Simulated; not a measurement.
`N[Si]([SiH3])(Cl)Cl` and `C[Si]([SiH3])(Cl)Cl` differ in one atom or group.

PBE0-D4/def2-TZVP geometries, multiplicity 1. Each molecule was computed in one conformer, which needn't be the lowest.

```json
{"property": "HOMO energy (PBE/def2-TZVPP) / eV", "`N[Si]([SiH3])(Cl)Cl`": "-6.66"}
{"property": "LUMO energy (PBE/def2-TZVPP) / eV", "`N[Si]([SiH3])(Cl)Cl`": "-1.15"}
{"property": "HOMO–LUMO gap (B3LYP/def2-TZVPP) / eV", "`N[Si]([SiH3])(Cl)Cl`": "7.33"}
{"property": "size of the dipole moment (PBE/def2-TZVPP) / D", "`N[Si]([SiH3])(Cl)Cl`": "2.18"}
{"property": "HOMO–LUMO gap (PBE/def2-TZVPP) / eV", "`N[Si]([SiH3])(Cl)Cl`": "5.50"}
{"property": "HOMO–LUMO gap (ωB97M-V/def2-TZVPP) / eV", "`N[Si]([SiH3])(Cl)Cl`": "11.67"}
```

Task: What does the change do to each property? (An estimate is asked.)

Result: the program gave:
```csv
property,`C[Si]([SiH3])(Cl)Cl`,shift
HOMO energy (PBE/def2-TZVPP) / eV,-6.88,-0.22
LUMO energy (PBE/def2-TZVPP) / eV,-1.10,0.05
HOMO–LUMO gap (B3LYP/def2-TZVPP) / eV,7.46,0.13
size of the dipole moment (PBE/def2-TZVPP) / D,1.88,-0.30
HOMO–LUMO gap (PBE/def2-TZVPP) / eV,5.78,0.28
HOMO–LUMO gap (ωB97M-V/def2-TZVPP) / eV,11.68,0.01
```

The zero-point energy changes by 28.0 kJ/mol with +3 modes. Dipoles are sizes alone; their direction can turn.

Positive LUMOs are unbound, so they and the gaps depend on the basis.

B3LYP here is the variant with VWN-RPA as its local correlation; programs differ in this.

Wall times of runs on species here (10 to 11 atoms): PBE0-D4/def2-TZVPP single point (2 runs), 4.5 to 4.7 s each; B97M-V/def2-TZVPP single point (2 runs), 10 to 13 s each; PBE0-D4/def2-TZVP relaxation (2 runs), 33 s to 2.2 min each; PBE0-D4/def2-TZVP vibrational analysis (2 runs), 3.1 to 3.2 min each. They ran on 4 threads of Arm Neoverse V1 (where recorded). Some hosts were shared, so the times are rough. The program was a development build.
